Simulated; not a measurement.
Cs II, 54 electrons, occupied as [Xe]. Calculated with a radial shooting solver on a logarithmic mesh with Libxc functionals: scalar-relativistic Kohn-Sham, r2SCAN, spin-polarised, spherical densities, finite nucleus; meta-GGA in the generalised Kohn-Sham scheme; Fermi nuclear charge, rms radius 4.8041 fm.

X-ray form factor f0, the Fourier transform of the density (f0(0) = 54):

sin(theta)/lambda (1/angstrom)  f0 (electrons)
0.05                                    53.091
0.1                                     50.656
0.15                                    47.375
0.2                                     43.923
0.25                                    40.718
0.3                                     37.897
0.4                                     33.233
0.5                                     29.379
0.6                                     26.071
0.8                                     21.063
1                                       17.881
1.25                                    15.157
1.5                                     12.819
2                                        8.857

Time and hardware: the calculation behind this needed 0.18 s (wall time) on one thread (processor not recorded).
